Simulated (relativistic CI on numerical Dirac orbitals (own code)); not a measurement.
Cf89+: computed level list

Calculated at this level of theory: Dirac-Coulomb-Breit CI, separate exchange-only KLI orbitals for each configuration, model QED, unscaled Slater integrals (own radial code, finite nucleus).

Configuration list (outside the closed core 1s2): 2s²2p⁵, 2s2p⁶, 2s²2p⁴3s, 2s²2p⁴3p, 2s²2p⁴3d, 2p⁶3s, 2p⁶3p, 2p⁶3d, 2s2p⁵3s, 2s2p⁵3p, 2s2p⁵3d, 2s²2p⁴4s, 2s²2p⁴4p, 2s²2p⁴4d, 2s²2p⁴4f, 2s²2p³3s². Levels of other configurations are missing.

The lowest level is 2s²2p⁵ ²P°3/2, with 100 % of that term; Hund's rules for 2s²2p⁵ give ²P° with J = 3/2, in agreement.

```
No.  Configuration  Term    J   E (Ry)    %  Next component (%)       jj configuration (%)
  1         2s²2p⁵   ²P°  3/2     0.00  100                                  2p3/2^3 (100)
  2         2s²2p⁵   ²P°  1/2   395.42  100                            2p1/2 2p3/2^4 (100)
  3          2s2p⁶    ²S  1/2   451.65  100                                       2s (100)
  4      2p⁴(3P)3s    ⁴P  5/2  1079.35   67               33 ²D           2p3/2^2 3s (100)
  5      2p⁴(3P)3s    ²P  3/2  1080.58   56               33 ²D           2p3/2^2 3s (100)
  6      2p⁴(1S)3s    ²S  1/2  1086.80   66               23 ⁴P           2p3/2^2 3s (100)
  7      2p⁴(3P)3p   ²D°  5/2  1095.50   37              26 ⁴D°        2p3/2^2 3p1/2 (100)
  8      2p⁴(3P)3p   ⁴P°  3/2  1095.55   30              26 ²P°        2p3/2^2 3p1/2 (100)
  9      2p⁴(1S)3p   ²P°  1/2  1102.47   74              19 ⁴D°        2p3/2^2 3p1/2 (100)
 10      2p⁴(3P)3p   ⁴D°  7/2  1208.42   67              33 ²F°        2p3/2^2 3p3/2 (100)
 11      2p⁴(3P)3p   ²D°  5/2  1208.49   52              39 ⁴P°        2p3/2^2 3p3/2 (100)
 12      2p⁴(1D)3p   ²P°  1/2  1208.61   51              37 ²S°        2p3/2^2 3p3/2 (100)
 13      2p⁴(3P)3p   ²P°  3/2  1214.02   49              28 ²D°        2p3/2^2 3p3/2 (100)
 14      2p⁴(1S)3p   ²P°  3/2  1216.99   71              12 ⁴D°        2p3/2^2 3p3/2 (100)
 15      2p⁴(3P)3d    ²F  7/2  1223.70   39               29 ²G        2p3/2^2 3d3/2 (100)
 16      2p⁴(3P)3d    ⁴D  3/2  1223.89   31               31 ²D        2p3/2^2 3d3/2 (100)
 17      2p⁴(3P)3d    ⁴D  5/2  1223.92   31               29 ²F        2p3/2^2 3d3/2 (100)
 18      2p⁴(3P)3d    ⁴P  1/2  1224.39   53               24 ²P        2p3/2^2 3d3/2 (100)
 19      2p⁴(1S)3d    ²D  3/2  1231.00   70               17 ⁴F        2p3/2^2 3d3/2 (100)
 20      2p⁴(3P)3d    ⁴F  9/2  1247.41   67               33 ²G        2p3/2^2 3d5/2 (100)
 21      2p⁴(1D)3d    ²F  7/2  1247.45   50               40 ⁴D        2p3/2^2 3d5/2 (100)
 22      2p⁴(3P)3d    ²P  1/2  1249.01   65               21 ²S        2p3/2^2 3d5/2 (100)
 23      2p⁴(3P)3d    ²D  5/2  1251.43   53               20 ⁴P        2p3/2^2 3d5/2 (100)
 24      2p⁴(3P)3d    ²P  3/2  1251.50   47               32 ²D        2p3/2^2 3d5/2 (100)
 25      2p⁴(1S)3d    ²D  5/2  1255.89   70               10 ⁴D        2p3/2^2 3d5/2 (100)
 26      2p⁴(3P)3s    ⁴P  3/2  1477.06   88               10 ²P     2p1/2 2p3/2^3 3s (100)
 27      2p⁴(3P)3s    ²P  1/2  1478.11   67               33 ⁴P     2p1/2 2p3/2^3 3s (100)
 28      2p⁴(1D)3s    ²D  5/2  1478.28   67               33 ⁴P     2p1/2 2p3/2^3 3s (100)
 29      2p⁴(1D)3s    ²D  3/2  1479.12   65               34 ²P     2p1/2 2p3/2^3 3s (100)
 30      2p⁴(3P)3p   ⁴P°  1/2  1492.36   51              28 ⁴D°  2p1/2 2p3/2^3 3p1/2 (100)
 31      2p⁴(3P)3p   ⁴D°  3/2  1492.72   53              23 ²D°  2p1/2 2p3/2^3 3p1/2 (100)
 32      2p⁴(1D)3p   ²F°  5/2  1493.46   52              30 ²D°  2p1/2 2p3/2^3 3p1/2 (100)
 33      2p⁴(1D)3p   ²P°  3/2  1499.37   45              24 ²D°   2p1/2 2p3/2^3 3p1/2 (99)
 34        2s2p⁵3s   ⁴P°  5/2  1525.30  100                            2s 2p3/2^3 3s (100)
 35        2s2p⁵3s   ²P°  3/2  1528.60   72              28 ⁴P°        2s 2p3/2^3 3s (100)
 36        2s2p⁵3s   ²P°  1/2  1535.89   88              12 ⁴P°        2s 2p3/2^3 3s (100)
 37        2s2p⁵3s   ²P°  3/2  1537.13   82              18 ⁴P°        2s 2p3/2^3 3s (100)
 38        2s2p⁵3p    ²D  5/2  1541.81   44               39 ⁴D     2s 2p3/2^3 3p1/2 (100)
 39        2s2p⁵3p    ⁴P  3/2  1541.99   44               29 ⁴S     2s 2p3/2^3 3p1/2 (100)
 40        2s2p⁵3p    ²P  1/2  1551.45   43               30 ²S     2s 2p3/2^3 3p1/2 (100)
 41        2s2p⁵3p    ²D  3/2  1551.50   59               20 ⁴D     2s 2p3/2^3 3p1/2 (100)
 42      2p⁴(3P)4s    ⁴P  5/2  1579.56   67               33 ²D           2p3/2^2 4s (100)
 43      2p⁴(3P)4s    ²P  3/2  1580.01   56               33 ²D           2p3/2^2 4s (100)
 44      2p⁴(3P)4p   ²D°  5/2  1586.10   37              26 ⁴D°        2p3/2^2 4p1/2 (100)
 45      2p⁴(3P)4p   ⁴P°  3/2  1586.15   30              26 ²P°        2p3/2^2 4p1/2 (100)
```

Energies count from the lowest computed level; ° marks odd parity. Percentages are summed over parent terms; the parents shown are those of the largest component, closed shells are left out there. Filled j subshells are mostly left out of the jj labels.

The mean weight of the leading LS term, summed over parents, in these 45 levels is 60 %, and that of the leading jj configuration (from the same eigenvectors) 100 %, so jj coupling describes them better and the LS labels are nominal.

At this charge energies of transitions that change n are usually good to better than 1 %, and those within a shell (Δn = 0) to a few per cent.

LS names give the leading component of a level, which can be under half, so a name can repeat, a term be missing and a line seem to break the LS rules.

Time and hardware: the run behind this took 0.84 s (wall time) on one thread (processor not recorded).
